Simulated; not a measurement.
Ionisation ladder of calcium, from Ca I to Ca XII. Each ion is in the ground configuration listed by NIST, and IE = E(next ion) - E(this ion). All-electron calculation, Dirac Kohn-Sham, PBE, spin-unpolarised, spherical densities, finite nucleus; open shells fill j = l - 1/2 first; Fermi nuclear charge, rms radius 3.4776 fm. Program: a radial shooting solver on a logarithmic mesh with Libxc functionals.

species,configuration,E (hartree),"IE, Delta-SCF (eV)","IE, NIST (eV)",kind,error (eV)
Ca I,[Ar] 4s2,-680.32856,6.309,6.113,exp.,+0.196
Ca II,[Ar] 4s1,-680.09670,11.820,11.872,exp.,-0.052
Ca III,[Ar],-679.66232,51.118,50.913,exp.,+0.205
Ca IV,[Ne] 3s2 3p5,-677.78377,68.273,67.273,semi-emp.,+1.000
Ca V,[Ne] 3s2 3p4,-675.27478,86.495,84.3,semi-emp.,+2.155
Ca VI,[Ne] 3s2 3p3,-672.09615,105.68,108.8,semi-emp.,-3.1
Ca VII,[Ne] 3s2 3p2,-668.21260,126.30,127.2,semi-emp.,-0.9
Ca VIII,[Ne] 3s2 3p1,-663.57127,147.14,147.2,exp.,-0.1
Ca IX,[Ne] 3s2,-658.16393,189.57,188.5,semi-emp.,+1.0
Ca X,[Ne] 3s1,-651.19730,211.50,211.28,semi-emp.,+0.2
Ca XI,[Ne],-643.42478,592.86,591.6,semi-emp.,+1.3
Ca XII,[He] 2s2 2p5,-621.63770,662.82,658,semi-emp.,+4.6

Reference values: NIST Atomic Spectra Database (exp. = measured, semi-emp. = semi-empirical, theory = theoretical value adopted there). Errors are taken from the NIST values before rounding. The ionisation energy per charge of the ion left behind rises most, in proportion, at Ca III ([Ar]), from 5.910 to 17.039 eV. Against the entries that are not theoretical the mean signed error is +0.4 % and the largest +3.2 %. Spin polarisation and multiplet splitting are left out, so open shells lie too high by an amount that depends on their filling.

Beside tabulated values, note that spin-unpolarised runs miss the spin-polarisation part of the exchange energy of open shells.

Time and hardware: 13 timed runs behind this needed 0.04 to 3 s of wall time each (median 0.05 s), on one thread (processor not recorded).
